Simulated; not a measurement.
Results of a calculation; reference values are marked as such.
At III, 83 electrons, occupied as [Hg] 6p3. Code: a radial shooting solver on a logarithmic mesh with Libxc functionals. Model: scalar-relativistic Kohn-Sham, PBEsol, spin-polarised, spherical densities, finite nucleus; open shells are filled with parallel spins first (spin-orbit coupling, left out, can overturn this in heavy ions); Fermi nuclear charge, rms radius 5.5391 fm.

Radial electron density D(r) = 4 pi r^2 rho(r):

```
   r/bohr * D(r) (the largest magnitude, 163, reaches the edge; | marks zero)
0.0006878 |  *
0.0008007 |   *
0.0009247 |   *
 0.001076 |     *
 0.001253 |      *
 0.001459 |       *
 0.001685 |         *
 0.001961 |           *
 0.002283 |              *
 0.002658 |                *
  0.00307 |                   *
 0.003574 |                       *
 0.004161 |                          *
 0.004844 |                              *
 0.005594 |                                 *
 0.006512 |                                    *
 0.007581 |                                      *
 0.008826 |                                       *
  0.01019 |                                        *
  0.01187 |                                       *
  0.01381 |                                     *
  0.01608 |                                    *
  0.01872 |                                   *
  0.02162 |                                   *
  0.02517 |                                     *
   0.0293 |                                          *
  0.03411 |                                               *
   0.0394 |                                                    *
  0.04586 |                                                      *
  0.05339 |                                                     *
  0.06216 |                                                 *
  0.07178 |                                            *
  0.08357 |                                          *
  0.09729 |                                            *
   0.1133 |                                                 *
   0.1308 |                                                   *
   0.1523 |                                                *
   0.1773 |                                        *
   0.2064 |                                *
   0.2383 |                             *
   0.2775 |                                *
    0.323 |                                   *
    0.376 |                                 *
   0.4378 |                          *
   0.5056 |                  *
   0.5886 |            *
   0.6852 |          *
   0.7977 |         *
   0.9212 |        *
    1.072 |      *
    1.248 |    *
    1.453 |  *
    1.679 | *
    1.954 | *
    2.275 |*
    2.648 |*
    3.058 *
    3.561 *
    4.145 *
    4.826 *
    5.573 *
    6.488 *
    7.553 *
```

D(r) has 4 maxima, at r = 0.00995, 0.0474, 0.132, 0.334 bohr, and minima at 0.0195, 0.0842, 0.236 bohr, inside which lie 1.86, 10.98, 30.06 electrons.

Run time: the run behind this took 0.23 s of wall time on one thread (processor not recorded).
